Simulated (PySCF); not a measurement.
**NMR problem set**

How the numbers were obtained: couplings computed with B3LYP/pcJ-1 (spin–dipole term left out of most H,H and C,H couplings), shielding tensors at PBE0/pcSseg-1 (GIAO), GFN2-xTB geometry, in PySCF 2.14 (rapidly exchanging positions averaged, in vacuum, relativity neglected, a single conformation).

Chemical shifts δ = σref − σ; ¹H (σ = 31.72 ppm) and ¹³C (σ = 186.93 ppm) against TMS, all at this level. Multiplet labels drop J under 1 Hz and among equivalent protons, and merge close values. Unscaled 3J(H,H) run several per cent high. Splittings of carbon signals by F and P are missing where no couplings were computed. Where no couplings were computed, multiplicities follow the n + 1 count of equivalent neighbours, and m marks all less simple cases (inequivalent or close neighbours, rings, F or P nearby). Shifts are as computed. Against solution values, carbons near 30 ppm lie about +3 ppm off and those near 130 ppm about +5 ppm. Of 1211 compounds with measured shifts, 218 miss one by over three times the rms of a fit or turn the order of signals round; such compounds aren't used in these exercises.

(1) C$_{5}$H$_{8}$F$_{3}$OP. ¹H NMR (400 MHz, computed): δ 4.01 (m, 4H), 1.98 (m, 4H). ¹³C{¹H} NMR (computed): δ 141.4, 68.9, 24.7. What is it?

(2) C$_{5}$H$_{8}$F$_{3}$OP. ¹H NMR (400 MHz, computed): δ 7.37 (m, 1H), 5.87 (m, 1H), 2.21 (d, 3H), 1.59 (m, 3H). ¹³C{¹H} NMR (computed): δ 164.4, 132.3, 125.4, 24.3, 16.0. Give a structure.

(3) C$_{5}$H$_{8}$O. ¹H NMR (400 MHz, computed): δ 10.11 (d, J = 3.3 Hz, 1H), 6.69 (qdq, J = 8.4, 3.3, 2.1 Hz, 1H), 2.41 (dq, J = 8.4, 2.3 Hz, 3H), 2.11 (quint, J = 2.3 Hz, 3H). ¹³C{¹H} NMR (computed): δ 199.1, 153.7, 137.1, 24.0, 20.4. Identify the compound.

(4) C$_{8}$H$_{7}$P. ¹H NMR (300 MHz, computed): δ 9.52 (m, 1H), 9.10 (m, 1H), 8.12 (m, 1H), 3.28 (s, 1H), 2.75 (s, 3H). ¹³C{¹H} NMR (computed): δ 171.1, 165.2, 148.4, 139.8, 131.8, 94.5, 88.4, 27.3. Give a structure.

## Answers

(1) SMILES FC(F)(F)P1CCOCC1. 3 carbon signals for 5 carbons: some carbons are equivalent by symmetry or fast rotation. Carbon types of the structure: 1 × C, 4 × CH2, which accounts for all hydrogens. δC 141.4: CF3 carbon; 3 electronegative neighbours deshield it. δC 68.9: sp3 CH2 bonded to O; the inductive effect lowers its shielding. δH 4.01: hydrogen on an sp3 CH2 bonded to O; its carbon carries O, which withdraws density. δH 1.98: hydrogen on an sp3 CH2 bonded to P.

The shifts were computed for this structure.

(2) `C(=C\C)/[P@@](C)(=O)C(F)(F)F`. 5 carbon signals for 5 carbons: no two carbons are equivalent. Carbon types of the structure: 1 × C, 2 × CH, 2 × CH3, which accounts for all hydrogens. δC 164.4, 125.4: alkene CH; as expected for a trigonal carbon in a double bond. δC 132.3: CF3 carbon; 3 electronegative neighbours deshield it. δH 7.37, 5.87: hydrogen on an alkene CH; attached to an sp2 carbon and in the plane of the double bond. δH 2.21: hydrogen on an allylic methyl carbon; allylic position.

This is the structure that produced the data.

(3) `C/C=C(/C)C=O`. The formula gives 2 degrees of unsaturation (no ring in the answer). 5 carbon signals for 5 carbons: no two carbons are equivalent. Carbon types of the structure: 1 × C, 2 × CH, 2 × CH3, which accounts for all hydrogens. δC 199.1: aldehyde carbonyl carbon; the double bond to the heteroatom, with no lone-pair donor beside it, deshields it most. δC 153.7: β carbon of a C=C–C=O unit; conjugation with the carbonyl draws π density from the β position. δC 137.1: α carbon of a C=C–C=O unit; an sp2 carbon of a C=C bond. δH 10.11: hydrogen on an aldehyde carbonyl carbon; deshielded by the polar, anisotropic C=O bond. The protons at 2.41 and 6.69 share a coupling of 8.4 Hz (vicinal).

This is the structure that produced the data.

(4) SMILES C#Cc1cpccc1C. 8 carbon signals for 8 carbons: no two carbons are equivalent. Carbon types of the structure: 3 × C, 4 × CH, 1 × CH3, which accounts for all hydrogens. δC 148.4, 131.8: substituted aromatic carbon. δC 94.5: terminal alkyne carbon; sp carbons lie upfield of alkene carbons because the cylindrical π system leaves one tensor component strongly shielded. δC 88.4: alkyne carbon; sp carbons lie upfield of alkene carbons because the cylindrical π system leaves one tensor component strongly shielded. δH 9.52, 9.10, 8.12: hydrogen on an aromatic CH; aromatic region.

This is the structure that produced the data.

Wall-clock times: B3LYP/pcJ-1 indirect spin-spin coupling (14 atoms), 32 s; PBE0/pcSseg-1 NMR shielding (4 runs, 14 to 18 atoms), 15 to 40 s each. They ran on one thread of various Arm Neoverse and Intel Xeon processors (where recorded). This isn't a like-for-like benchmark. Some hosts were shared, so the times are rough.
